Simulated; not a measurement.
A nudged elastic band was laid between two geometries of C2H7B + H4Si (15 atoms, charge 0, multiplicity 1).

Computed with RKS B3LYP/def2-SVP.

```yaml
movable_images: 7
climbing_image: yes
spring: 5.0 eV/Å²
optimiser: quadratic models (default)
start_path: through a guess of the saddle point
force_threshold: 0.05 eV/Å
iteration_limit: 60
end_points: relaxed
```

Image 0:

```xyz
15
Properties=species:S:1:pos:R:3
B 0.930 -0.295 1.119
C 0.823 -1.452 0.077
C 1.101 -1.152 -1.399
H 0.455 -0.422 2.224
H 1.607 0.684 0.898
H -0.964 0.933 0.456
Si -1.994 2.007 0.352
H 1.622 -2.124 0.482
H -0.098 -2.047 0.207
H 0.303 -0.526 -1.831
H 1.162 -2.069 -2.008
H 2.048 -0.601 -1.526
H -2.632 1.935 -0.993
H -1.340 3.332 0.532
H -3.022 1.798 1.410
```

Image 8:

```xyz
15
Properties=species:S:1:pos:R:3
B 0.239 1.062 1.384
C 0.441 -1.530 -0.141
C 0.893 -1.318 -1.583
H 0.224 0.442 2.419
H 1.312 1.273 0.877
H -0.128 -0.650 0.232
Si -1.437 1.940 0.671
H 1.289 -1.692 0.541
H -0.243 -2.387 -0.039
H 0.038 -1.148 -2.256
H 1.440 -2.198 -1.959
H 1.564 -0.448 -1.672
H -1.413 2.167 -0.807
H -1.524 3.288 1.328
H -2.694 1.200 1.005
```

Problem. Which bonds break or form, and what moves?

Solution. Bonds broken: B1–C2, H6–Si7. Bonds formed: B1–Si7, C2–H6. C2H7B + H4Si becomes BH5Si + C2H6.

Problem. Give the energies along the band, and the barrier.

Solution. The run converged. The highest image is number 4 of 0 to 8, 0.83 eV above the first end and 0.60 eV above the last; the last end lies 0.23 eV above the first. A vibrational analysis at the climbing image gives one clearly imaginary mode, 967i cm⁻¹: a first-order saddle point. The orbitals stay closed-shell, which can raise the energy where a bond breaks towards radicals; this wasn't checked here.

| image | path coordinate (Å) | energy (eV) | B1–C2 (Å) | H6–Si7 (Å) | B1–Si7 (Å) |
| --- | --- | --- | --- | --- | --- |
| 0 | 0.00 | 0.00 | 1.56 | 1.49 | 3.80 |
| 1 | 1.04 | 0.00 | 1.56 | 1.49 | 3.60 |
| 2 | 2.08 | 0.00 | 1.57 | 1.50 | 3.19 |
| 3 | 3.12 | 0.05 | 1.59 | 1.53 | 2.64 |
| 4 | 4.16 | 0.83 | 1.83 | 2.01 | 2.09 |
| 5 | 4.64 | 0.48 | 2.13 | 2.35 | 2.02 |
| 6 | 5.11 | 0.29 | 2.46 | 2.56 | 2.02 |
| 7 | 5.59 | 0.24 | 2.76 | 2.75 | 2.02 |
| 8 | 6.06 | 0.23 | 3.01 | 2.94 | 2.02 |

Problem. What is the geometry of the highest image?

Solution. 
```xyz
15
Properties=species:S:1:pos:R:3:forces:R:3
B 0.326 0.426 0.912 0.01 0.01 -0.02
C 0.521 -1.184 0.073 0.00 0.01 -0.01
C 0.855 -1.141 -1.414 0.00 0.00 0.00
H 0.244 0.178 2.089 -0.01 0.01 0.01
H 1.207 1.108 0.452 0.01 -0.01 0.00
H -0.483 -0.136 0.155 0.01 0.00 0.00
Si -1.350 1.627 0.575 -0.03 -0.02 0.04
H 1.390 -1.474 0.675 0.00 0.00 0.00
H -0.269 -1.921 0.294 0.00 0.00 0.00
H -0.003 -0.813 -2.024 0.00 0.00 0.00
H 1.151 -2.140 -1.775 0.00 0.00 0.00
H 1.686 -0.448 -1.615 0.00 0.00 0.00
H -1.508 2.115 -0.830 0.02 -0.01 0.00
H -1.122 2.808 1.458 0.01 0.00 -0.01
H -2.646 0.994 0.974 -0.01 0.01 0.00
```

Problem. What are the harmonic wavenumbers there?

Solution. 967i, 87, 130, 162, 252, 267, 410, 447, 579, 654, 673, 773, 866, 908, 951, 959, 975, 1014, 1044, 1058, 1104, 1138, 1241, 1274, 1405, 1456, 1467, 1474, 2198, 2202, 2217, 2439, 2581, 2644, 3030, 3061, 3100, 3123, 3139 cm⁻¹.

The band took 17 iterations and about 6 core-minutes.

The run took 3.1 min on 2 threads of Intel(R) Xeon(R) 6975P-C (Granite Rapids), with other jobs on the host, peak memory 0.27 GiB.
